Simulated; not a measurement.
Reactions of H9N3OSi2 (`N[SiH2]N[SiH](N)O`).

Isolated molecules relaxed with PBE0-D4/def2-TZVP; ΔE leaves out vibrations. CBS: MP2 limit from def2 TZ/QZ plus the TZ coupled-cluster correction, frozen cores. This one scheme is used for every species. DFT in def2-TZVPP. B3LYP here is the variant with VWN-RPA as its local correlation; programs differ in this. For Se outer-core shells are correlated without core-valence functions, which leaves a few kJ/mol of doubt a bond. Scalar relativity is left out up to krypton. Each species was taken in one conformer, which may not be the lowest.

```
                                                                 reaction  B3LYP-D4 (kcal/mol)  HF/CBS(def2) (kcal/mol)  r2SCAN-D4 (kcal/mol)
               `N[SiH2]N[SiH](N)O` + H₂Se → `N[SiH2][SeH]` + `N[SiH](N)O`                  3.5                      1.4                   2.3
                              `N[SiH2]N[SiH](N)O` → `N[SiH2]N` + `N[Si]O`                 51.7                     50.5                  56.2
                    `N[SiH2]N[SiH](N)O` + H₂S → `N[SiH](O)S` + `N[SiH2]N`                  6.4                      4.1                   5.2
                       `N[SiH2]N[SiH](N)O` + H₂ → `N[SiH2]N[SiH2]O` + NH₃                 15.2                      8.9                  16.2
                            `N[SiH2]N[SiH](N)O` → `N[SiH](N)O` + `N[SiH]`                 55.2                     53.4                  59.5
        `N[SiH2]N[SiH](N)O` + `[SiH3]S` → `N[SiH](O)S[SiH3]` + `N[SiH2]N`                  4.1                      3.6                   3.1
                `N[SiH2]N[SiH](N)O` + `C=N` → `C=N[SiH](N)O` + `N[SiH2]N`                  9.2                      5.2                   9.1
`N[SiH2]N[SiH](N)O` + `N[SiH](S)Cl` → `N[SiH2]S[SiH](N)Cl` + `N[SiH](N)O`                  1.0                      2.8                   0.2
        `N[SiH2]N[SiH](N)O` + `N=C(F)S` → `N=C(F)S[SiH2]N` + `N[SiH](N)O`                  3.7                      2.9                   3.0
                   `N[SiH2]N[SiH](N)O` + HCl → `N[SiH2]N[SiH](N)Cl` + H₂O                  1.1                      1.4                   1.1
```

(1) Give the CCSD(T)/CBS values in the same order. (An estimate is asked.)

Largest T1 diagnostic: 0.015, for `N[SiH]`.

Answers

(1) The calculation gave: 2.3, 53.8, 5.9, 14.7, 56.7, 3.5, 9.4, 0.8, 3.1, 0.6 kcal/mol.

Wall-clock times of runs on species here (2 to 15 atoms): PBE0-D4/def2-TZVPP single point (23 runs), 0.05 to 5.5 s each on 2 to 4 threads, plus one NVIDIA H100 GPU for 3 of the runs; B3LYP-D4/def2-TZVPP single point (23 runs), 0.1 to 8 s each on 2 to 4 threads, plus one NVIDIA H100 GPU for 3 of the runs; CCSD(T)/def2-TZVPP single point (23 runs), 0.1 s to 6.7 min each on 2 to 4 threads, plus one NVIDIA H100 GPU for 4 of the runs; PBE0-D4/def2-TZVP vibrational analysis (18 runs), 0.15 s to 6.3 min each on 2 to 4 threads. They ran on various AMD EPYC, Arm Neoverse and Intel Xeon processors (where recorded). Some hosts and some GPUs were shared with other jobs. The program was a development build.
